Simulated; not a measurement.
```yaml
crystal:
  periodic: [false, false, false]
  atoms:
    - {symbol: As, position_ang: [-1.108184, 0.215693, -1.829399]}
    - {symbol: Se, position_ang: [-0.731198, 1.661870, 1.794983]}
    - {symbol: Se, position_ang: [-1.143968, -2.793604, 0.517169]}
    - {symbol: Se, position_ang: [1.107753, 1.328816, -2.000625]}
    - {symbol: Se, position_ang: [-0.749329, -0.163227, 3.302191]}
    - {symbol: Se, position_ang: [1.484279, 2.476795, 1.632070]}
    - {symbol: Se, position_ang: [-0.236350, -2.147028, -1.540555]}
    - {symbol: Se, position_ang: [0.314684, -2.002917, 2.230787]}
    - {symbol: Se, position_ang: [-1.288903, 0.452238, -4.088938]}
    - {symbol: Se, position_ang: [2.351217, 0.971364, -0.017683]}
basis:
  gaussian: {orbitals: def2-TZVPD, initial_orbitals: start.molden}
total_charge: -1
hamiltonian: {xc: pbe0, dispersion: d4}
scf: {omitted_lower_state_checks: [starts]}
output: {orbitals: {seedname: orbitals}}
```

The file start.molden holds the orbitals of an earlier run on this structure, at another level or in another basis.

```sh
$ dft run in.yaml --threads 4 --pin off --events-out ev --progress --plain --max-ram 6963MiB
```

(1) Does this run fit into the memory that it is given?

Results:

(1) No. It has 567 basis functions, and the program plans for 11 GiB where 7 GiB are given.

Timing: the PBE0-D4/def2-TZVPD single point behind this (10 atoms in its input) lasted 21 s of wall time on 4 threads of Arm Neoverse V2. The host was shared, so the time is rough. The program was a development build.
